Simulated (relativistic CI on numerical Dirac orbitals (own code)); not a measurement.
**Forbidden transitions in Mt XCIII**

These numbers are calculated, not measured: Dirac-Coulomb-Breit CI, separate exchange-only KLI orbitals for each configuration, model QED (radiative potential, 1s self-energy scaled to tabulated hydrogen-like ionisation energies), unscaled Slater integrals (own radial code, finite nucleus).

CI space (outside the closed core [Ne]): 3s2 3p5, 3s2 3p4 3d, 3s 3p6, 3s 3p5 3d, 3s 3p4 3d2, 3p6 3d, 3s2 3p4 4s, 3s2 3p3 3d 4p, 3s2 3p4 4p, 3s 3p4 3d 4s, 3s2 3p4 4d, 3p6 4s, 3s2 3p4 4f, 3s2 3p3 3d 4s, 3s2 3p2 3d2 4s, 3s 3p3 3d2 4s, 3s2 3p2 3d 4s2, 3s2 3p2 3d 4s 4p, 3s2 3p2 3d 4s 4d. Double excitations out of closed p, d and f shells are left out; levels of such configurations are missing from the list, as are those of other unlisted configurations, and high levels can miss mixing partners.

| λ vac (nm) | Lower | Upper | Type | A (s⁻¹) | gf | Branching (%) |
| --- | --- | --- | --- | --- | --- | --- |
| 0.37797 | 3s2 3p4 3d 2D_3/2 [2] | 3s 3p4 3d2 4F_7/2 [40] | E2 | 1.86e+10 | 3.20e-04 | n/a |
| 0.37868 | 3s2 3p4 3d 2D_3/2 [2] | 3s 3p4 3d2 6D_3/2 [38] | E2 | 1.11e+10 | 9.53e-05 | n/a |
| 0.37927 | 3s2 3p4 3d 4D_5/2 [3] | 3s 3p4 3d2 4F_7/2 [40] | E2 | 1.11e+10 | 1.92e-04 | n/a |
| 0.37941 | 3s2 3p4 3d 4D_5/2 [3] | 3s 3p4 3d2 4F_5/2 [39] | E2 | 8.64e+09 | 1.12e-04 | n/a |
| 0.37960 | 3s2 3p4 3d 4P_1/2 [5] | 3s 3p4 3d2 4F_5/2 [39] | E2 | 1.22e+10 | 1.58e-04 | n/a |
| 0.38012 | 3s2 3p4 3d 2D_3/2 [2] | 3s 3p4 3d2 6D_1/2 [37] | E2 | 9.52e+09 | 4.13e-05 | n/a |
| 0.48557 | 3s2 3p4 3d 2F_7/2 [7] | 3s2 3p4 3d 2F_7/2 [34] | M1 | 1.18e+10 | 3.33e-04 | 12.4 |
| 0.48598 | 3s2 3p4 3d 4F_9/2 [8] | 3s2 3p4 3d 2F_7/2 [34] | E2 | 4.22e+09 | 1.19e-04 | 4.4 |
| 0.48598 | 3s2 3p4 3d 4F_9/2 [8] | 3s2 3p4 3d 2F_7/2 [34] | M1 | 4.39e+10 | 1.24e-03 | 46.1 |
| 0.48831 | 3s2 3p4 3d 4F_9/2 [8] | 3s2 3p4 3d 2D_5/2 [33] | E2 | 8.21e+09 | 1.76e-04 | 6.9 |
| 0.48982 | 3s2 3p4 3d 2F_7/2 [7] | 3s2 3p4 3d 2F_5/2 [32] | M1 | 8.14e+10 | 1.76e-03 | 58.2 |
| 0.49043 | 3s2 3p4 3d 2F_7/2 [7] | 3s2 3p4 3d 2G_9/2 [31] | E2 | 6.76e+09 | 2.44e-04 | 7.8 |
| 0.49043 | 3s2 3p4 3d 2F_7/2 [7] | 3s2 3p4 3d 2G_9/2 [31] | M1 | 1.17e+10 | 4.21e-04 | 13.6 |
| 0.49049 | 3s2 3p4 3d 2D_3/2 [2] | 3s2 3p4 3d 2G_7/2 [17] | E2 | 2.85e+09 | 8.23e-05 | 3.3 |
| 0.49084 | 3s2 3p4 3d 4F_9/2 [8] | 3s2 3p4 3d 2G_9/2 [31] | E2 | 9.55e+09 | 3.45e-04 | 11.1 |
| 0.49084 | 3s2 3p4 3d 4F_9/2 [8] | 3s2 3p4 3d 2G_9/2 [31] | M1 | 5.14e+10 | 1.86e-03 | 59.7 |
| 0.49106 | 3s2 3p4 3d 2F_7/2 [7] | 3s2 3p4 3d 2P_3/2 [30] | E2 | 1.45e+10 | 2.09e-04 | 9.7 |
| 0.49143 | 3s2 3p5 2P°_3/2 [1] | 3s2 3p5 2P°_1/2 [13] | E2 | 2.55e+10 | 1.85e-04 | 7.3 |
| 0.49143 | 3s2 3p5 2P°_3/2 [1] | 3s2 3p5 2P°_1/2 [13] | M1 | 1.26e+11 | 9.16e-04 | 36.0 |
| 0.49269 | 3s2 3p4 3d 4D_5/2 [3] | 3s2 3p4 3d 2G_7/2 [17] | E2 | 6.11e+09 | 1.78e-04 | 7.1 |
| 0.49269 | 3s2 3p4 3d 4D_5/2 [3] | 3s2 3p4 3d 2G_7/2 [17] | M1 | 8.92e+09 | 2.60e-04 | 10.4 |
| 0.49287 | 3s2 3p4 3d 2F_7/2 [4] | 3s2 3p4 3d 4F_5/2 [18] | M1 | 8.58e+10 | 1.88e-03 | 2.8 |
| 0.49290 | 3s2 3p4 3d 2F_7/2 [4] | 3s2 3p4 3d 2G_7/2 [17] | E2 | 1.10e+10 | 3.20e-04 | 12.8 |
| 0.49290 | 3s2 3p4 3d 2F_7/2 [4] | 3s2 3p4 3d 2G_7/2 [17] | M1 | 5.37e+10 | 1.57e-03 | 62.4 |
| 0.49369 | 3s2 3p4 3d 2P_1/2 [9] | 3s2 3p4 3d 2F_5/2 [32] | E2 | 5.94e+09 | 1.30e-04 | 4.2 |
| 0.49409 | 3s2 3p4 3d 2F_7/2 [7] | 3s2 3p4 3d 4D_7/2 [29] | M1 | 3.90e+10 | 1.14e-03 | 25.8 |
| 0.49449 | 3s2 3p4 3d 4D_5/2 [3] | 3s2 3p4 3d 4F_3/2 [16] | M1 | 8.77e+10 | 1.29e-03 | 44.7 |
| 0.49451 | 3s2 3p4 3d 4F_9/2 [8] | 3s2 3p4 3d 4D_7/2 [29] | E2 | 9.54e+09 | 2.80e-04 | 6.3 |
| 0.49451 | 3s2 3p4 3d 4F_9/2 [8] | 3s2 3p4 3d 4D_7/2 [29] | M1 | 5.01e+10 | 1.47e-03 | 33.2 |
| 0.49481 | 3s2 3p4 3d 4P_1/2 [5] | 3s2 3p4 3d 4F_3/2 [16] | E2 | 8.21e+09 | 1.21e-04 | 4.2 |
| 0.49495 | 3s2 3p4 3d 2P_1/2 [9] | 3s2 3p4 3d 2P_3/2 [30] | M1 | 5.58e+10 | 8.19e-04 | 37.5 |
| 0.49574 | 3s2 3p4 3d 2D_5/2 [10] | 3s2 3p4 3d 2F_7/2 [34] | E2 | 1.05e+10 | 3.10e-04 | 11.0 |
| 0.49574 | 3s2 3p4 3d 2D_5/2 [10] | 3s2 3p4 3d 2F_7/2 [34] | M1 | 1.46e+10 | 4.31e-04 | 15.3 |
| 0.49817 | 3s2 3p4 3d 2D_5/2 [10] | 3s2 3p4 3d 2D_5/2 [33] | E2 | 6.44e+09 | 1.44e-04 | 5.4 |
| 0.49817 | 3s2 3p4 3d 2D_5/2 [10] | 3s2 3p4 3d 2D_5/2 [33] | M1 | 3.95e+10 | 8.82e-04 | 33.3 |
| 0.50017 | 3s2 3p4 3d 2D_5/2 [10] | 3s2 3p4 3d 2F_5/2 [32] | M1 | 4.11e+10 | 9.25e-04 | 29.4 |
| 0.50026 | 3s2 3p4 3d 2D_3/2 [6] | 3s2 3p4 3d 2G_7/2 [17] | E2 | 3.47e+09 | 1.04e-04 | 4.0 |
| 0.50063 | 3s2 3p4 3d 2P_3/2 [11] | 3s2 3p4 3d 2D_5/2 [33] | M1 | 3.77e+10 | 8.50e-04 | 31.8 |
| 0.50146 | 3s2 3p4 3d 2D_5/2 [10] | 3s2 3p4 3d 2P_3/2 [30] | M1 | 1.57e+10 | 2.36e-04 | 10.5 |
| 0.50209 | 3s2 3p4 3d 2D_5/2 [12] | 3s2 3p4 3d 2D_5/2 [33] | M1 | 8.83e+09 | 2.00e-04 | 7.4 |
| 0.50212 | 3s2 3p4 3d 2D_3/2 [6] | 3s2 3p4 3d 4F_3/2 [16] | M1 | 3.65e+10 | 5.51e-04 | 18.6 |
| 0.50395 | 3s2 3p4 3d 2P_3/2 [11] | 3s2 3p4 3d 2P_3/2 [30] | M1 | 2.75e+10 | 4.18e-04 | 18.4 |
| 0.50463 | 3s2 3p4 3d 2D_5/2 [10] | 3s2 3p4 3d 4D_7/2 [29] | M1 | 8.66e+09 | 2.65e-04 | 5.7 |
| 0.50477 | 3s2 3p4 3d 2D_5/2 [12] | 3s2 3p4 3d 2G_9/2 [31] | E2 | 4.95e+09 | 1.89e-04 | 5.8 |
| 0.50865 | 3s2 3p4 3d 2D_5/2 [12] | 3s2 3p4 3d 4D_7/2 [29] | M1 | 3.84e+10 | 1.19e-03 | 25.4 |

Terms are leading LS components. Brackets give the number of a level in order of energy, since labels repeat. The list gives strong lines, with weight on those to low levels, among the lowest 200 of 2276 levels, so that lines to higher ones, which can be the strongest, are missing. Levels whose partners in the same complex of configurations lie outside the list can be far off, and so can their lines. Rates are taken at the computed energies, electric ones in the length gauge.

At this charge energies of transitions that change n are usually good to better than 1 %, and those within a shell (Δn = 0) to a few per cent.

Q: From the table, what is the radiative lifetime of 3s2 3p4 3d 2G_7/2?

A: The listed rates from this level add up to about 8.61e+10 s⁻¹, 100 % of its decay; with all channels τ = 1.16e-11 s.

LS names give the leading component of a level, which can be under half, so a name can repeat, a term be missing and a line seem to break the LS rules.

Run time: the run behind this took 1.4 s of wall time on one thread of Arm Neoverse V2. The host was shared with other jobs, which can slow a run.
